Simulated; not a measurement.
Consider the formal exchange of groups at a C–Al bond: `[CH3][AlH][N]([SiH3])[SiH3]` + `[CH3][GeH3]` → `C[CH2][GeH3]` + `[AlH2][N]([SiH3])[SiH3]`.

Isolated molecules relaxed with PBE0-D4/def2-TZVP; ΔE leaves out vibrations. CCSD(T)/CBS is the MP2 limit (def2-TZVPP, def2-QZVPP) plus CCSD(T) − MP2 in def2-TZVPP, frozen cores. DFT in def2-TZVPP. B3LYP here is the variant with VWN-RPA as its local correlation; programs differ in this. For Ge outer-core shells are correlated without core-valence functions, which leaves a few kJ/mol of doubt a bond. Scalar relativity is left out up to krypton. One conformer a species, not always the lowest.

`[CH3][AlH][N]([SiH3])[SiH3]`:

```xyz
15

C     1.370   -1.008   -1.949
Al    0.656   -1.243   -0.154
N    -0.305    0.106    0.555
Si   -0.530    1.576   -0.338
Si   -1.042   -0.002    2.120
H     0.658   -0.517   -2.619
H     1.653   -1.963   -2.398
H     2.267   -0.379   -1.929
H     0.867   -2.532    0.739
H    -1.079    2.620    0.572
H    -1.479    1.401   -1.471
H     0.759    2.063   -0.900
H    -0.451    0.979    3.072
H    -2.504    0.274    2.044
H    -0.840   -1.373    2.656
```

`[CH3][GeH3]`:

```xyz
8

C    -0.075    1.019   -0.168
Ge    0.067   -0.902    0.149
H     0.915    1.455   -0.302
H    -0.665    1.212   -1.065
H    -0.559    1.508    0.678
H     0.753   -1.594   -1.043
H    -1.331   -1.521    0.334
H     0.895   -1.177    1.417
```

`C[CH2][GeH3]`:

Cartesian coordinates in Å:
```
C -1.212 0.761 -0.185
C -0.141 -0.187 -0.705
Ge 1.235 -0.597 0.631
H -0.784 1.718 0.125
H -1.965 0.971 -0.949
H -1.733 0.342 0.680
H 0.362 0.236 -1.579
H -0.582 -1.134 -1.027
H 0.591 -1.252 1.868
H 1.936 0.700 1.081
H 2.294 -1.557 0.059
```

`[AlH2][N]([SiH3])[SiH3]`:

```xyz
12

Al   -1.327    0.997    1.033
N    -0.109    0.081    0.085
Si   -0.552   -1.340   -0.813
Si    1.554    0.587    0.033
H    -0.843    2.281    1.817
H    -2.816    0.468    1.031
H     0.210   -2.526   -0.335
H    -0.252   -1.165   -2.261
H    -2.006   -1.591   -0.642
H     1.720    1.806    0.865
H     1.973    0.887   -1.364
H     2.448   -0.485    0.551
```

(1) Is it downhill or uphill in electronic energy at CCSD(T)/CBS, and by how much? (An estimate is asked.)

(2) What do these levels give: r2SCAN-D4, ωB97M-V, B3LYP, HF/def2-TZVPP, MP2/def2-TZVPP, CCSD/def2-TZVPP? (An estimate is asked.)

Largest T1 diagnostic among the species: 0.012.

## Answers

(1) Computed: Uphill: ΔE = +0.57 eV.

(2) The calculation gave: r2SCAN-D4 0.64, ωB97M-V 0.61, B3LYP 0.58, HF/def2-TZVPP 0.52, MP2/def2-TZVPP 0.59, CCSD/def2-TZVPP 0.56 eV.

In def2-TZVPP, CCSD(T) changes the Hartree–Fock value by +0.05 eV (the triples alone add +0.01 eV) and MP2 changes it by +0.07 eV.

Wall-clock times of runs on species here (8 to 15 atoms): PBE0-D4/def2-TZVPP single point (4 runs), 1.9 to 2.8 s each on 2 to 4 threads, plus one NVIDIA H100 GPU for one of the runs; B97M-V/def2-TZVPP single point (3 runs), 4.3 to 8 s each on 2 to 4 threads; wB97M-V/def2-TZVPP single point (4 runs), 4.3 to 8 s each on 2 to 4 threads, plus one NVIDIA H100 GPU for one of the runs; PBE0-D4/def2-TZVP relaxation (4 runs), 9.5 to 55 s each on 2 to 4 threads, plus one NVIDIA H100 GPU for one of the runs; CCSD(T)/def2-QZVPP single point, 23 s on one NVIDIA H100 GPU, with 2 threads; PBE0-D4/def2-TZVP vibrational analysis (3 runs), 84 to 96 s each on 2 to 4 threads. They ran on various AMD EPYC, Arm Neoverse and Intel Xeon processors (where recorded). Some hosts and some GPUs were shared, so the times are rough. The program was a development build.
